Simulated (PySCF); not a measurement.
Calculated properties of `C(C[SiH3])#CC(=C)C(=C)F`

C7H9FSi.
SMILES with atom numbers: `[CH2:1]=[C:2]([F:3])[C:4](=[CH2:5])[C:6]#[C:7][CH2:8][SiH3:9]` (hydrogens: H10, H11 on C1; H12, H13 on C5; H14, H15 on C8; H16, H17, H18 on Si9)

Geometry (GFN2-xTB, Å), atoms numbered from 1 in this order:
```xyz
18
C7H9FSi angstrom
C     -1.6429    1.1732   -1.5388
C     -2.3372    0.3575   -0.7566
F     -3.6751    0.2503   -0.9428
C     -1.8086   -0.4765    0.3229
C     -2.5867   -1.3050    1.0301
C     -0.4175   -0.3552    0.5739
C      0.7580   -0.2559    0.8128
C      2.1697   -0.1251    1.0560
Si     3.1196    0.2765   -0.5576
H     -2.1219    1.7459   -2.3122
H     -0.5819    1.2729   -1.4101
H     -2.1818   -1.9115    1.8209
H     -3.6407   -1.3912    0.8297
H      2.3304    0.6697    1.7887
H      2.5447   -1.0525    1.4952
H      2.8665   -0.7808   -1.5356
H      2.6523    1.5662   -1.0691
H      4.5444    0.3476   -0.2258
```

Structural features include: alkyne, C=C double bond, C–F bond, Si–H bond and C–Si bond.

From GFN2-xTB geometry:

| Item | Value |
| --- | --- |
| Point group of the GFN2-xTB geometry | C1 |
| Rotational constants A, B, C of the GFN2-xTB geometry | 2.868, 0.572, 0.488 GHz |

From PBE0/pcSseg-1 ground state and GIAO shieldings, non-relativistic (PySCF):

| Property | Result |
| --- | --- |
| Dipole moment | 2.31 D |
| HOMO energy | -6.79 eV |
| LUMO energy | -1.34 eV |
| HOMO–LUMO gap | 5.45 eV |
| Lowest Hirshfeld atomic charge | -0.14 e on C8 |
| Highest Hirshfeld atomic charge | +0.33 e on Si9 |
| 13C chemical shifts (computed TMS as zero) by class | 173.4 (C2), 130.2 (C4), 129.8 (C5), 101.2 (C1), 99.6 (C7), 82.3 (C6), 0.8 (C8) ppm |
| 1H chemical shifts (computed TMS as zero) by class | 6.15 (H13), 5.89 (H12), 5.40 (H11), 5.17 (H10), 4.05 (H16/H17/H18), 2.04 (H14/H15) ppm |
| Isotropic shieldings of nuclei other than C and H, by class | 289 (F3), 419 (Si9) ppm |
| Mayer bond orders between heavy atoms | C1–C2 1.92, C2–F3 0.93, C2–C4 1.05, C4–C5 1.92, C4–C6 0.98, C6–C7 2.28, C7–C8 1.17, C8–Si9 0.88 |

Monoisotopic mass from the formula: 140.0458 u.

The rotational constants make it an asymmetric top with κ = (2B − A − C)/(A − C) = -0.93, nearer the prolate limit (−1). With B = h/(8π²I), that is 505.379 GHz u Å² over I, the principal moments of inertia are 176.2, 884.2 and 1036.6 u Å² (most abundant isotopes); the inertial defect Ic − Ia − Ib is -23.8 u Å² (zero for a rigid planar frame, negative otherwise). The dipole matches unit charges of opposite sign 0.48 Å apart (1 e·Å = 4.8032 D).

The structure is a single GFN2-xTB conformer in the gas phase; no vibrational or solvent corrections.

Cost: the PBE0/pcSseg-1 NMR shielding run behind this (18 atoms in its input) took 42 s on one thread of Arm Neoverse V1, with a peak memory of 0.85 GiB. The host was shared with other jobs.
